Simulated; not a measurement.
Reaction (ligand exchange at the Si–C bond): `[CH3][SnH2][CH2][SiH3]` + `C#CN` → `C#CN[SiH3]` + `[CH3][SnH2][CH3]`

Calculated with an electronic-structure code (gas phase, PBE0-D4/def2-TZVP geometries, no zero-point term in ΔE). CBS: MP2 limit from def2 TZ/QZ plus the TZ coupled-cluster correction, frozen cores. This one scheme is used for every species. Functionals use def2-TZVPP. Elements past krypton have def2 core potentials. For Sn outer-core shells are correlated without core-valence functions, which leaves a few kJ/mol of doubt a bond. Each species was taken in one conformer, which may not be the lowest.

CCSD(T)/CBS gives -0.45 eV.

(1) Another level gave -0.45 eV. Which?
A. B2PLYP/def2-TZVPP
B. ωB97M-V/def2-TZVPP
C. PBE0-D4/def2-TZVPP
D. HF/def2-TZVPP

Largest T1 diagnostic among the species: 0.012.

Results:

(1) B. ωB97M-V -0.45, HF/def2-TZVPP -0.61, B2PLYP -0.52, PBE0-D4 -0.41 eV.

In def2-TZVPP, CCSD(T) changes the Hartree–Fock value by +0.15 eV (the triples alone add +0.02 eV) and MP2 changes it by +0.13 eV. The D4 term adds +0.05 eV with B3LYP and +0.03 eV with PBE0; it sums over pairs of atoms, weighted by their polarisabilities, and B3LYP, whose exchange is more repulsive, gets the larger term.

B3LYP here is the variant with VWN-RPA as its local correlation; programs differ in this.

CCSD(T)/CBS has its own doubt, a few kJ/mol and more with outer-core shells, so smaller differences from it don't rank the levels.

Wall-clock times of runs on species here (6 to 14 atoms): PBE0-D4/def2-TZVPP single point (4 runs), 0.6 to 2.5 s each on 2 to 4 threads, plus one NVIDIA H100 GPU for one of the runs; PBE0-D4/def2-TZVP vibrational analysis (3 runs), 15 to 92 s each on 2 to 4 threads. They ran on various AMD EPYC and Intel Xeon processors (where recorded). Some hosts and some GPUs were shared with other jobs. The program was a development build.
